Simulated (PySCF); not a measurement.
SMILES [Cl][In]([Cl])[c]1ccccc1, singlet (PBE0/def2-SVP optimised geometry):

```
14

In    -2.362     0.002     0.000
Cl    -3.649     1.962     0.000
Cl    -3.622    -1.977     0.001
C     -0.239     0.002     0.000
C      0.460    -1.213     0.004
C      1.854    -1.217     0.005
C      2.556    -0.012     0.001
C      1.865     1.200    -0.003
C      0.471     1.210    -0.003
H     -0.080    -2.165     0.006
H      2.395    -2.167     0.008
H      3.649    -0.017     0.002
H      2.415     2.145    -0.005
H     -0.059     2.167    -0.006
```

Calculation: PySCF with PBE0/def2-TZVP, def2 effective core potentials past Kr.

### Question
What are the frontier orbital energies and the dipole moment?

### Answer
HOMO-2 -8.43 eV, HOMO-1 -7.99 eV, HOMO -7.90 eV, LUMO -1.89 eV, LUMO+1 -1.75 eV; dipole moment 4.46 D.

On the same geometry PySCF with PBE/def2-TZVP, def2 effective core potentials past Kr gives HOMO-2 -7.16 eV, HOMO-1 -7.02 eV, HOMO -6.94 eV, LUMO -2.62 eV, LUMO+1 -2.61 eV; dipole moment 4.45 D.
